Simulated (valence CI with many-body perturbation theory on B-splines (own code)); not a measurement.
Values are calculated unless marked as measured or tabulated.
# Bh LXXVII in three bases

Method: configuration interaction combined with many-body perturbation theory (CI+MBPT): three valence electrons over a frozen Dirac-Fock core [Ar] 3d10, a basis of 9 s, 9 p, 8 d, 6 f, 3 g, 1 h functions for each j, with the one-electron correlation potential Σ1, the two-electron term Σ2, the three-electron term Σ3, Breit, model QED; selected CI, second order for the rest, scaled by the run's own slope (own B-spline code, finite nucleus).

The last digits are not significant, and no measured levels were compared; by estimate large intervals hold to a few tenths of a per cent, small ones and those within an open d or f shell to about a per cent.

The reference run has the lowest level (4s^2 4p1/2) J=1/2 and an ionisation energy of 6759.56 eV. Its largest variational space holds 9291 state functions.

Levels are named by their leading jj configuration (3d3/2^4 stands for four electrons in 3d with j = 3/2), which in mixed levels can hold well under half, so a name can repeat and another be missing. Letters in brackets count levels of one name in rising energy.

Changed runs:
A. basis 6 s, 6 p, 5 d, 3 f, 1 g
B. basis 5 s, 5 p, 4 d, 2 f

Excitation energies of the reference run in cm⁻¹, and shifts in cm⁻¹:

| Level | Reference | A | B |
| --- | --- | --- | --- |
| (4s 4p1/2^2) J=1/2 | 1580800 | -5.9 | +67 |
| (4s^2 4p3/2) J=3/2 | 5940830 | -85 | -257 |
| (4s 4p1/2 4p3/2) J=3/2 [a] | 7320350 | -255 | -885 |
| (4s 4p1/2 4p3/2) J=5/2 | 7442980 | -86 | -277 |
| (4s 4p1/2 4p3/2) J=3/2 [b] | 7593610 | -29 | +7.9 |
| (4s 4p1/2 4p3/2) J=1/2 | 7618200 | -32 | +34 |
| (4s^2 4d3/2) J=3/2 | 8264950 | +56 | +709 |
| (4p1/2^2 4p3/2) J=3/2 | 9166070 | -115 | -260 |
| (4s^2 4d5/2) J=5/2 | 9352470 | -14 | +433 |
| (4s 4p1/2 4d3/2) J=3/2 [a] | 9524720 | -256 | -613 |
| (4s 4p1/2 4d3/2) J=5/2 | 9644350 | -93 | +26 |
| (4s 4p1/2 4d3/2) J=1/2 | 9821470 | +11 | +684 |
| Ionisation energy (eV) | 6759.56 | -0.042 | -0.13 |

Run times: 3 timed runs behind this needed 19 to 30 s of wall time each, on one thread of Arm Neoverse V2. The hosts were shared with other jobs, which can slow a run.
